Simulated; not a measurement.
Starting geometry of a relaxation: RuH2, multiplicity 1.

```xyz
3

Ru    -0.0203     0.0023    -0.3025
H      1.7214    -0.0338     0.1134
H     -1.7011     0.0315     0.1891
```
Charge 0, spin multiplicity 1.

Question: Where does a relaxation with r2SCAN/def2-TZVP with def2 ECPs, unrestricted as run take it?

Answer: After 8 energy evaluations the energy has fallen by 32.5 kcal/mol and the intended bonds are there, in a shape that is bent, 99°. The end point (C2v): minimum.

Final geometry:
Bonds (Å): Ru1–H2 1.563, Ru1–H3 1.563; angles (°): H2–Ru1–H3 98.6.

At this level the state lies 8.30 kcal/mol above the end found at multiplicity 3. With <S²> = 0.98, this M_S = 0 solution mixes singlet and triplet and is not a pure singlet. Spin–orbit coupling is left out, which matters for heavy atoms. Bonds are judged by distance (1.2 times the sum of covalent radii, 1.32 for bridging hydrogen, 1.5 where pieces are held stiffly; atoms across a flat four-ring of two O, N, S or halogen bridges, and doubly bridged s-block atoms, are not joined).
